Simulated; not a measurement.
The numbers below are computed, except where a source is named.
Task: Coulomb parameter of the 6d shell of the lawrencium ion Lr+ in the model configuration [Rn] 5f14 6d1 7s1, as a second difference U = [E(n + 0.5) + E(n - 0.5) - 2 E(n)] / (0.5)^2 with all orbitals relaxed. "Bare": the charge of the atom changes with n. "Screened": the 7s shell takes up the change at fixed total charge, which measures U(6d,6d) + U(7s,7s) - 2 U(6d,7s). Code: a radial shooting solver on a logarithmic mesh with Libxc functionals. Model: scalar-relativistic Kohn-Sham, LDA (Slater exchange, Perdew-Wang correlation), spin-unpolarised, spherical densities, finite nucleus; Fermi nuclear charge, rms radius 5.95 fm (estimated from 0.836 A^(1/3) + 0.57 fm). Estimate both.

Result: U(bare) = 7.384 eV, U(screened by 7s) = 0.172 eV, against the Slater integral F0(6d,6d) = 9.104 eV with frozen orbitals.

Run times: 5 timed runs behind this took 0.14 to 0.15 s of wall time each (median 0.15 s), on one thread (processor not recorded).
